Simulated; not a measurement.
Tuning the range parameter of LC-ωPBE so that −HOMO meets the ionisation energy; basis def2-SVP. System: `c1csc(-c2ccc(-c3ccc(-c4ccc(-c5cccs5)s4)s3)s2)c1`. Total charge 0; singlet. Geometry: PBE-D4/def2-SVP. The ionised state is a doublet.

Geometry of the singlet:

```tsv
atom	x (Å)	y (Å)	z (Å)
C1	6.817	-2.899	-4.555
C2	7.629	-1.784	-4.650
S3	6.925	-0.411	-3.865
C4	5.508	-1.328	-3.389
C5	4.447	-0.702	-2.636
C6	4.343	0.613	-2.181
C7	3.150	0.872	-1.468
C8	2.311	-0.240	-1.360
C9	1.032	-0.356	-0.710
C10	0.186	-1.463	-0.608
C11	-1.001	-1.203	0.114
C12	-1.094	0.110	0.583
C13	-2.140	0.736	1.349
C14	-2.237	2.055	1.800
C15	-3.422	2.321	2.524
C16	-4.258	1.210	2.649
C17	-5.532	1.120	3.328
C18	-6.082	2.007	4.253
C19	-7.368	1.610	4.714
C20	-7.797	0.423	4.149
S21	-6.635	-0.209	3.034
S22	-3.545	-0.181	1.859
S23	0.327	1.024	0.111
S24	3.032	-1.622	-2.164
C25	5.614	-2.644	-3.841
H26	7.081	-3.874	-4.988
H27	8.606	-1.689	-5.138
H28	5.122	1.365	-2.367
H29	2.894	1.849	-1.035
H30	0.432	-2.437	-1.052
H31	-1.785	-1.951	0.297
H32	-1.463	2.807	1.594
H33	-3.683	3.306	2.932
H34	-5.553	2.905	4.601
H35	-7.958	2.174	5.449
H36	-8.735	-0.118	4.322
H37	4.836	-3.398	-3.655
```

Single mean-field runs in def2-SVP are fitted with def2-universal-jkfit. At LC-ωPBE (ω = 0.30 bohr⁻¹)/def2-SVP the charge 1 doublet is spin-contaminated (final ⟨S²⟩ up to 0.87, 0.75 for a pure state).

```json
{"ω (1/bohr)": "0.1", "HOMO (eV)": "-5.74", "LUMO (eV)": "-1.54", "vertical IE (eV)": "6.19", "HOMO + IE (eV)": "0.45"}
{"ω (1/bohr)": "0.15", "HOMO (eV)": "-6.18", "LUMO (eV)": "-1.18", "vertical IE (eV)": "6.34", "HOMO + IE (eV)": "0.15"}
{"ω (1/bohr)": "0.2", "HOMO (eV)": "-6.55", "LUMO (eV)": "-0.93", "vertical IE (eV)": "6.48", "HOMO + IE (eV)": "-0.07"}
```

Q: Estimate the row for 0.3 bohr⁻¹.

A: 
| ω (1/bohr) | HOMO (eV) | LUMO (eV) | vertical IE (eV) | HOMO + IE (eV) |
| --- | --- | --- | --- | --- |
| 0.3 | -7.07 | -0.67 | 6.69 | -0.39 |

Q: Where does the tuning condition hold?

A: Near ω = 0.18 bohr⁻¹, by linear interpolation.

Cost: 8 timed runs behind this (inputs of 37 atoms) needed 10 to 19 s of wall time each (median 16 s), on one NVIDIA H100 GPU, with 2 threads of AMD EPYC 7R13. Launch command: `dft run in.yaml --threads 2 --pin off --events-out ev --progress --plain --max-ram 32768MiB --backend cuda --devices 0, --max-vram 18GiB`. The hosts and some GPUs were shared, so the times are rough. The program was a development build.
